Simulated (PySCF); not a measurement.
These 2 structures share the formula C2H3BCl3N. Computed with PySCF, PBE0-D3(BJ)/def2-SVP geometry optimisation, gas phase. One conformer each; no zero-point energy, no entropy. No frequencies were run at this level. Point groups hold within 0.08 Å.

Question: Order them by energy at this level, lowest first, and give relative energies in kcal/mol.
A. B(NCMe)Cl3, `CC#N->B(Cl)(Cl)Cl`
B. B(CNMe)Cl3 (`C[N+]#[C-]->B(Cl)(Cl)Cl`)

Answer: A (0.0), B (13.3).

```csv
SMILES,E (Eh),E rel (kcal/mol),dipole (D),point group,"A, B, C (MHz)"
CC#N->B(Cl)(Cl)Cl,-1537.16102,0.0,9.55,near C3v,"1532, 914.7, 914.6"
C[N+]#[C-]->B(Cl)(Cl)Cl,-1537.13976,13.3,8.79,–,"1520, 894.8, 894.6"
```

Q: How do the relative energies change in single points at PBE0/pcSseg-1 (no added dispersion term) on the same geometries?

A: 
```json
{"SMILES": "CC#N->B(Cl)(Cl)Cl", "PBE0-D3(BJ)/def2-SVP (kcal/mol)": "0.0", "PBE0/pcSseg-1 (kcal/mol)": "0.0", "shift": "0.0"}
{"SMILES": "C[N+]#[C-]->B(Cl)(Cl)Cl", "PBE0-D3(BJ)/def2-SVP (kcal/mol)": "13.3", "PBE0/pcSseg-1 (kcal/mol)": "13.6", "shift": "+0.3"}
```

Each column counts from its own lowest isomer. The order is unchanged; the largest shift is 0.3 kcal/mol.

Wall time of the runs with 10 atoms in the input: PBE0/pcSseg-1 NMR shielding (2 runs), 17 to 54 s each; PBE0-D3(BJ)/def2-SVP geometry optimisation (2 runs), 71 s to 3.5 min each. They ran on one thread of AMD EPYC or Arm Neoverse V2. This isn't a like-for-like benchmark. The hosts were shared with other jobs, which can slow a run.
